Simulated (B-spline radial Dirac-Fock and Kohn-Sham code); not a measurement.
# Auger parameter of hassium: the M5 level and its strongest M5-NN line

Method: relaxed Dirac-Fock hole states (ΔSCF) with Breit and QED corrections and a finite nucleus. Computed with a radial finite-basis atomic code. The modified Auger parameter α′ is the binding energy plus the kinetic energy of the Auger electron; it does not depend on the energy zero. For free ions it tends to fall with charge, since less charge screens the final holes.

| species | configuration | binding 3d5/2 (eV) | Auger line | kinetic (eV) | α′ (eV) |
| --- | --- | --- | --- | --- | --- |
| Hs | [Rn] 5f14 6d6 7s2 | 5587.0 | N6N7 J=6 | 3822.4 | 9409.4 |
| Hs | [Rn] 5f14 6d7 7s1 | 5585.0 | N6N7 J=6 | 3824.9 | 9409.8 |
| Hs | [Rn] 5f14 6d6 7s1 7p1 | 5589.0 | N6N7 J=6 | 3820.5 | 9409.5 |
| Hs⁺ | [Rn] 5f14 6d5 7s2 | 5598.1 | N6N7 J=6 | 3809.7 | 9407.8 |
| Hs²⁺ | [Rn] 5f14 6d5 7s1 | 5608.0 | N6N7 J=6 | 3798.8 | 9406.8 |
| Hs³⁺ | [Rn] 5f14 6d4 7s1 | 5621.4 | N6N7 J=6 | 3784.3 | 9405.6 |
| Hs⁴⁺ | [Rn] 5f14 6d4 | 5632.9 | N6N7 J=6 | 3771.9 | 9404.8 |
| Hs⁵⁺ | [Rn] 5f14 6d3 | 5648.1 | N6N7 J=6 | 3755.9 | 9403.9 |
| Hs⁶⁺ | [Rn] 5f14 6d2 | 5664.1 | N6N7 J=6 | 3739.1 | 9403.1 |
| Hs⁷⁺ | [Rn] 5f14 6d1 | 5680.9 | N6N7 J=6 | 3721.6 | 9402.5 |

Timing: 3 of the runs behind this needed 46 to 73 s of wall time each, on one thread of various AMD EPYC, Arm Neoverse and Intel Xeon processors. The hosts were shared, so the times are rough.
